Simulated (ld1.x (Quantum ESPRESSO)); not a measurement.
**holmium: ultrasoft pseudisation with PBEsol, scalar-relativistic reference atom.**

holmium, ultrasoft, made with ld1.x (Quantum ESPRESSO) 7.5 (PBEsol, scalar-relativistic). Core [Kr], reference 4d10 4f10 5s2 5p6 5d0 6s0 6p0 (charge +3). Waves: 5s (bound): rcut 1.60, rcutus 1.95 bohr; 6s (bound, empty): rcut 1.60, rcutus 1.95 bohr; 5p (bound): rcut 1.85, rcutus 2.10 bohr; 6p (bound, empty): rcut 1.85, rcutus 2.10 bohr; 4d (bound): rcut 0.80, rcutus 0.85 bohr; 5d (bound, empty): rcut 0.80, rcutus 0.85 bohr; 4f (bound): rcut 0.75, rcutus 0.90 bohr; 4f channel at 0.9 Ry: rcut 0.75, rcutus 0.90 bohr. Local part: all-electron potential smoothed inside 1.95 bohr (lloc = -2). Core correction: a·sin(br)/r model core inside 0.50 bohr. Augmentation charge: PSQ, radius 0.55 bohr.

All-electron outer shells of the reference configuration (PBEsol, scalar-relativistic, ld1.x):

| shell | level (eV) | outermost node (bohr) | outermost maximum (bohr) |
| --- | --- | --- | --- |
| 4s | -442.34 | 0.27 | 0.48 |
| 4p | -335.82 | 0.27 | 0.51 |
| 4d | -191.98 | 0.25 | 0.52 |
| 5s | -80.19 | 0.61 | 1.13 |
| 5p | -54.55 | 0.66 | 1.28 |
| 4f | -35.14 | – | 0.52 |
| 5d | -24.88 | 0.74 | 1.73 |
| 6s | -23.19 | 1.48 | 2.77 |
| 6p | -17.42 | 1.73 | 3.30 |

Task: Is a potential produced?

Result: No. ld1.x (Quantum ESPRESSO) 7.5 stopped with "find_q: too many iterations": no Bessel wave vectors were found that match the logarithmic derivative at the chosen radius.

Cost: the run behind this lasted 0.13 s of wall time on one thread (processor not recorded).
